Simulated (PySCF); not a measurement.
Gas-phase reaction: Br2 + 2 F + C2F4 ⇌ 2 CF3Br

Computed with PySCF and rigid-rotor harmonic-oscillator thermochemistry at 1 bar. † marks an energy on the PBE0/def2-TZVP geometry and frequencies; other levels use their own. MP2 and CCSD(T) freeze the core. Open shells (unrestricted): F (multiplicity 2); the rest are closed-shell singlets. Spin-orbit splitting is ignored; it lowers the true energy and changes the entropy of F. B3LYP is the form with VWN-RPA correlation. Br: all electrons, no relativistic terms. MP2 isn't extrapolated to the basis-set limit. CCSD(T) isn't extrapolated to the basis-set limit.

```tsv
level	ΔH°(298 K), kJ
B3LYP/def2-TZVP†	-782
CCSD(T)/def2-TZVPP†	…
HF/def2-TZVP†	-556
M06-2X/def2-TZVP†	…
MP2/def2-SVP†	…
MP2/def2-TZVPP†	-876
PBE/def2-SVP	-892
PBE0/def2-SVP†	…
```

Fill in the missing entries.


- CCSD(T)/def2-TZVPP†, ΔH°(298 K), kJ: -810
- M06-2X/def2-TZVP†, ΔH°(298 K), kJ: -824
- MP2/def2-SVP†, ΔH°(298 K), kJ: -852
- PBE0/def2-SVP†, ΔH°(298 K), kJ: -846
